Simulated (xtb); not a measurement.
xtb input (GFN2-xTB):

```bash
xtb mol.xyz --gfn 2 --ohess tight --chrg -1 --uhf 0
```
mol.xyz:
```
14

C     -1.17729828    -0.54956091    -1.63057824
Si     0.10018502    -0.16286879    -0.18849713
C      1.70395022     0.15545895    -1.10267179
P      0.07211953    -1.76005151     1.24484483
P     -0.48210388     1.97261307     0.35504202
H     -1.16152096     0.26634710    -2.39146953
H     -2.19824907    -0.65419436    -1.16728190
H     -0.96227538    -1.48225402    -2.10200639
H      2.07246161    -0.71993021    -1.66611727
H      2.53103034     0.49316600    -0.43133717
H      1.59959802     1.01840761    -1.88709602
H      1.20463827    -1.20498238     1.94353282
H     -1.56415652     1.61168528     1.27531512
H      0.44966420     2.10649349     1.37932500
```

Output:

```
           -------------------------------------------------
          |                Calculation Setup                |
           -------------------------------------------------

           -------------------------------------------------
          |                 G F N 2 - x T B                 |
           -------------------------------------------------

        Reference                      10.1021/acs.jctc.8b01176
      * Hamiltonian:
        H0-scaling (s, p, d)           1.850000    2.230000    2.230000
        zeta-weighting                 0.500000
      * Dispersion:
        s8                             2.700000
        a1                             0.520000
        a2                             5.000000
        s9                             5.000000
      * Repulsion:
        kExp                           1.500000    1.000000
        rExp                           1.000000
      * Coulomb:
        alpha                          2.000000
        third order                    shell-resolved
        anisotropic                    true
        a3                             3.000000
        a5                             4.000000
        cn-shift                       1.200000
        cn-exp                         4.000000
        max-rad                        5.000000

          ...................................................
          :                      SETUP                      :
          :.................................................:
          :  # basis functions                  47          :
          :  # atomic orbitals                  44          :
          :  # shells                           22          :
          :  # electrons                        32          :
          :  max. iterations                   250          :
          :  Hamiltonian                  GFN2-xTB          :
          :  restarted?                      false          :
          :  GBSA solvation                  false          :
          :  PC potential                    false          :
          :  electronic temp.          300.0000000     K    :
          :  accuracy                    1.0000000          :
          :  -> integral cutoff          0.2500000E+02      :
          :  -> integral neglect         0.1000000E-07      :
          :  -> SCF convergence          0.1000000E-05 Eh   :
          :  -> wf. convergence          0.1000000E-03 e    :
          :  Broyden damping             0.4000000          :
          :  net charge                         -1          :
          :  unpaired electrons                  0          :
          ...................................................

 iter      E             dE          RMSdq      gap      omega  full diag
   1    -15.6939882 -0.156940E+02  0.592E+00    3.05       0.0  T
   2    -15.8989484 -0.204960E+00  0.442E+00    2.74       1.0  T
   3    -15.9514226 -0.524742E-01  0.271E+00    2.60       1.0  T
   4    -15.9320404  0.193822E-01  0.262E+00    2.38       1.0  T
   5    -15.9544341 -0.223937E-01  0.133E+00    2.20       1.0  T
   6    -15.9562664 -0.183226E-02  0.601E-01    2.29       1.0  T
[...]

           -------------------------------------------------
          |               Frequency Printout                |
           -------------------------------------------------
 projected vibrational frequencies (cm⁻¹)
eigval :       -0.00    -0.00    -0.00     0.00     0.00     0.00
eigval :       44.59    77.12    86.93   102.12   134.49   154.12
eigval :      161.72   176.74   193.22   365.20   535.37   627.90
eigval :      633.67   689.46   710.90   742.39   779.31   809.57
eigval :      823.91   829.87  1168.49  1345.46  1351.08  1493.99
eigval :     1500.75  1508.94  1516.24  2318.16  2324.89  2430.37
eigval :     3004.42  3019.20  3020.51  3023.74  3037.21  3045.25
 reduced masses (amu)
   1: 22.89   2: 24.19   3: 19.53   4: 20.74   5: 21.91   6: 26.69   7:  1.53   8:  2.46
   9:  5.22  10:  9.85  11: 14.06  12: 16.22  13: 15.37  14: 17.12  15: 11.70  16: 26.78
  17: 21.96  18:  3.16  19:  3.27  20: 14.88  21: 11.79  22:  3.13  23:  3.08  24:  6.92
Molecule has no symmetry elements
It seems to be the C1 point group
  25:  6.36  26:  7.76  27:  1.96  28:  3.08  29:  3.12  30:  1.64  31:  1.62  32:  1.63
  33:  1.62  34:  1.91  35:  1.90  36:  1.99  37:  1.73  38:  1.77  39:  1.88  40:  1.54
  41:  1.84  42:  1.61
 IR intensities (km·mol⁻¹)
   1:  5.05   2:  8.88   3:  1.74   4:  2.52   5:  1.52   6:  9.56   7:  0.61   8:  2.95
   9:  0.70  10:  4.60  11:  3.67  12: 28.13  13: 12.22  14:  5.85  15:  2.11  16: 55.38
  17: 40.35  18:  4.14  19: 20.18  20: 56.65  21: 21.83  22:  0.66  23:  8.44  24: 94.35
  25:119.05  26:269.92  27: 13.61  28:  1.33  29:  1.30  30:  0.23  31:  2.03  32:  0.81
  33:  4.65  34:278.41  35:252.14  36:192.75  37: 41.78  38: 65.13  39: 54.28  40: 31.37
  41: 83.91  42: 33.65
 Raman intensities (Ä⁴*amu⁻¹)
   1:  0.00   2:  0.00   3:  0.00   4:  0.00   5:  0.00   6:  0.00   7:  0.00   8:  0.00
   9:  0.00  10:  0.00  11:  0.00  12:  0.00  13:  0.00  14:  0.00  15:  0.00  16:  0.00
  17:  0.00  18:  0.00  19:  0.00  20:  0.00  21:  0.00  22:  0.00  23:  0.00  24:  0.00
  25:  0.00  26:  0.00  27:  0.00  28:  0.00  29:  0.00  30:  0.00  31:  0.00  32:  0.00
  33:  0.00  34:  0.00  35:  0.00  36:  0.00  37:  0.00  38:  0.00  39:  0.00  40:  0.00
  41:  0.00  42:  0.00
 output can be read by thermo (or use thermo option).
 writing <g98.out> molden fake output.
 recommended (thermochemical) frequency scaling factor: 1.0
           -------------------------------------------------
          |             Thermodynamic Functions             |
           -------------------------------------------------

c1  symmetry found (for desy threshold:  0.10E+00) used in thermo

          ...................................................
          :                      SETUP                      :
          :.................................................:
          :  # frequencies                          36      :
          :  # imaginary freq.                       0      :
          :  linear?                             false      :
          :  only rotor calc.                    false      :
          :  symmetry                               c1      :
          :  rotational number                       1      :
          :  scaling factor                  1.0000000      :
          :  rotor cutoff                   50.0000000 cm⁻¹ :
          :  imag. cutoff                  -20.0000000 cm⁻¹ :
          :.................................................:

    mode    ω/cm⁻¹     T·S(HO)/kcal·mol⁻¹    T·S(FR)/kcal·mol⁻¹   T·S(vib)
   ------------------------------------------------------------------------
       1     44.59    -1.50386 ( 38.74%)    -1.09010 ( 61.26%)    -1.25041
       2     77.12    -1.18152 ( 84.98%)    -0.92796 ( 15.02%)    -1.14345
       3     86.93    -1.11147 ( 90.14%)    -0.89250 (  9.86%)    -1.08987
       4    102.12    -1.01772 ( 94.57%)    -0.84483 (  5.43%)    -1.00832
       5    134.49    -0.85891 ( 98.13%)    -0.76330 (  1.87%)    -0.85712
       6    154.12    -0.78138 ( 98.90%)    -0.72297 (  1.10%)    -0.78074
       7    161.72    -0.75420 ( 99.09%)    -0.70871 (  0.91%)    -0.75379
       8    176.74    -0.70439 ( 99.36%)    -0.68240 (  0.64%)    -0.70425
       9    193.22    -0.65495 ( 99.55%)    -0.65600 (  0.45%)    -0.65496
   ------------------------------------------------------------------------

   temp. (K)  partition function   enthalpy   heat capacity  entropy
                                   cal/mol     cal/K/mol   cal/K/mol   J/K/mol
 298.15  VIB  0.459E+04             4849.995     26.713     31.931
         ROT  0.372E+06              888.752      2.981     28.473
         INT  0.171E+10             5738.747     29.694     60.404
         TR   0.132E+28             1481.254      4.968     40.320
         TOT                        7220.0010    34.6617   100.7239   421.4287

       T/K    H(0)-H(T)+PV         H(T)/Eh          T*S/Eh         G(T)/Eh
   ------------------------------------------------------------------------
    298.15    0.115058E-01    0.111261E+00    0.478572E-01    0.634035E-01
   ------------------------------------------------------------------------
Note: The following floating-point exceptions are signalling: IEEE_UNDERFLOW_FLAG IEEE_DENORMAL
normal termination of xtb

         :::::::::::::::::::::::::::::::::::::::::::::::::::::
         ::                  THERMODYNAMIC                  ::
         :::::::::::::::::::::::::::::::::::::::::::::::::::::
         :: total free energy         -15.758842960131 Eh   ::
         ::.................................................::
         :: total energy              -15.822246411239 Eh   ::
         :: zero point energy           0.099754809787 Eh   ::
         :: G(RRHO) w/o ZPVE           -0.036351358679 Eh   ::
         :: G(RRHO) contrib.            0.063403451108 Eh   ::
         :::::::::::::::::::::::::::::::::::::::::::::::::::::

optimized geometry written to: xtbopt.xyz

           -------------------------------------------------
          | TOTAL ENERGY              -15.822246411239 Eh   |
          | TOTAL ENTHALPY            -15.710985797507 Eh   |
          | TOTAL FREE ENERGY         -15.758842960131 Eh   |
          | GRADIENT NORM               0.000247277533 Eh/α |
          | HOMO-LUMO GAP               2.668234661337 eV   |
           -------------------------------------------------

------------------------------------------------------------------------
------------------------------------------------------------------------
 total:
 SCF:
 ANC optimizer:
 analytical hessian:
```

It need not be the lowest isomer of its formula. Whether it binds its extra electron was not tested at this geometry.
